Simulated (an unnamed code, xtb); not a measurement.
One start, two levels: [F5OSi2]+ (intended: bonds 5 F–Si, 2 O–Si), all coordinates scaled by 1.25.

```xyz
8

F      1.4737     2.0450    -2.5734
Si    -0.0982     1.3543    -1.6920
F     -1.7560     1.9719    -2.4527
O      0.0180     0.1470    -0.2091
Si     0.0801    -1.1676     1.4593
F     -0.6870    -0.1087     2.8951
F      1.9669    -1.5626     1.6794
F     -0.9977    -2.6794     0.8935
```
Charge +1, spin multiplicity 1.

With GFN2-xTB in xtb 6.7.1 the first stationary point (very flat minimum (lowest mode 6i cm⁻¹; its symmetry is not resolved)) lies 238.3 kcal/mol below the start; the intended bonds are there; point group C1.

Question: What does PBE0/def2-TZVP, restricted in the unnamed code give from the same start?

Answer: The same connectivity: the first stationary point (very flat minimum (lowest mode 5i cm⁻¹; its symmetry is not resolved)) lies 302.1 kcal/mol below the start; the intended bonds are there; point group C1.
Bond lengths (Å): F1–Si2 1.526, Si2–F3 1.526, Si2–O4 1.527, O4–Si5 1.683, Si5–F6 1.546, Si5–F7 1.545, Si5–F8 1.546; angles (°): F1–Si2–F3 115.9, F1–Si2–O4 122.0, F3–Si2–O4 122.1, Si2–O4–Si5 178.8, O4–Si5–F6 105.0, O4–Si5–F7 105.6, O4–Si5–F8 105.1, F6–Si5–F7 113.3, F6–Si5–F8 113.5, F7–Si5–F8 113.2.  Bonds are judged by distance (1.2 times the sum of covalent radii, 1.32 for bridging hydrogen, 1.5 where pieces are held stiffly; atoms across a flat four-ring of two O, N, S or halogen bridges, and doubly bridged s-block atoms, are not joined).
